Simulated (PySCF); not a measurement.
Isomers of C3H8SSi, mass 104.012 u with the commonest isotopes. Level of theory: PBE0-D3(BJ)/def2-SVP geometry optimisation, gas phase in PySCF 2.14.0. One conformer each, none proved a minimum here; rigid rotors.

**Question.** Order these by rotational constant C, largest first.
A. `[SH:1][SiH:2]1[CH2:3][CH2:4][CH2:5]1` with H–S1–Si2–C3 -158°, S1–Si2–C3–C4 -138°, Si2–C3–C4–C5 22°, C3–C4–C5–Si2 -22°, S1–Si2–C5–C4 133°
B. `[CH2:1]=[CH:2][CH2:3][SiH2:4][SH:5]` with C1–C2–C3–Si4 -98°, C2–C3–Si4–S5 62°, C3–Si4–S5–H -50°
C. `[SiH3:1][S:2][CH:3]1[CH2:4][CH2:5]1` with Si1–S2–C3–C4 142°

**Answer.** A (1641 MHz), C (1587 MHz), B (1493 MHz).

**Question.** Order these by dipole moment, smallest first.
A. `[CH2:1]=[CH:2][CH2:3][SiH2:4][SH:5]` with C1–C2–C3–Si4 -98°, C2–C3–Si4–S5 62°, C3–Si4–S5–H -50°
B. `[SiH3:1][S:2][CH:3]1[CH2:4][CH2:5]1` with Si1–S2–C3–C4 142°
C. `[SH:1][SiH:2]1[CH2:3][CH2:4][CH2:5]1` with H–S1–Si2–C3 -158°, S1–Si2–C3–C4 -138°, Si2–C3–C4–C5 22°, C3–C4–C5–Si2 -22°, S1–Si2–C5–C4 133°

**Answer.** C (1.16 D), B (1.54 D), A (1.75 D).

**Question.** Order these by rotational constant A, smallest first.
A. `[CH2:1]=[CH:2][CH2:3][SiH2:4][SH:5]` with C1–C2–C3–Si4 -98°, C2–C3–Si4–S5 62°, C3–Si4–S5–H -50°
B. `[SH:1][SiH:2]1[CH2:3][CH2:4][CH2:5]1` with H–S1–Si2–C3 -158°, S1–Si2–C3–C4 -138°, Si2–C3–C4–C5 22°, C3–C4–C5–Si2 -22°, S1–Si2–C5–C4 133°
C. `[SiH3:1][S:2][CH:3]1[CH2:4][CH2:5]1` with Si1–S2–C3–C4 142°

**Answer.** A (4255 MHz), C (6620 MHz), B (7316 MHz).

| SMILES | point group | Ia (u·Å²) | Ib (u·Å²) | Ic (u·Å²) | κ | μa (D) | μb (D) | μc (D) |
| --- | --- | --- | --- | --- | --- | --- | --- | --- |
| C=CC[SiH2]S | C1 | 118.78 | 247.18 | 338.60 | -0.60 | 1.61 | 0.67 | 0.20 |
| S[SiH]1CCC1 | – | 69.07 | 280.07 | 307.90 | -0.94 | 0.83 | 0.45 | 0.67 |
| [SiH3]SC1CC1 | C1 | 76.34 | 268.92 | 318.38 | -0.88 | 0.85 | 1.23 | 0.39 |

Time and hardware: 3 timed runs behind this (PBE0-D3(BJ)/def2-SVP geometry optimisation; inputs of 13 atoms) needed 30 to 88 s of wall time each, on one thread of various AMD EPYC and Arm Neoverse processors. The hosts were shared with other jobs.
